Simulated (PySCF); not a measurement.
B(Cl)(OH)2(NH3) (BClH5NO2), SMILES N.ClB(O)O (of its parts, which are bonded in the computed structure), neutral, multiplicity 1.

The structure is a stationary point at PBE0-D3(BJ)/def2-SVP. One conformer was computed; it need not be the lowest.

These are PySCF with PBE/def2-TZVP values and carry that method's errors.

Isolated molecule, no solvent.

```json
{
  "total_energy": "-693.08201 hartree",
  "highest_occupied_level": "-6.20 eV",
  "lowest_empty_level": "-0.73 eV",
  "orbital_gap": "5.47 eV",
  "dipole_moment": "4.13 D",
  "quadrupole, principal values (traceless, Buckingham form, about the centre of nuclear charge)": "-11.12, -2.69, 13.82 D·Å",
  "mean_static_polarisability": "47.5 bohr³ (7.03 Å³)",
  "polarisability_principal_values": "43.7, 46.1, 52.7 bohr³"
}
```
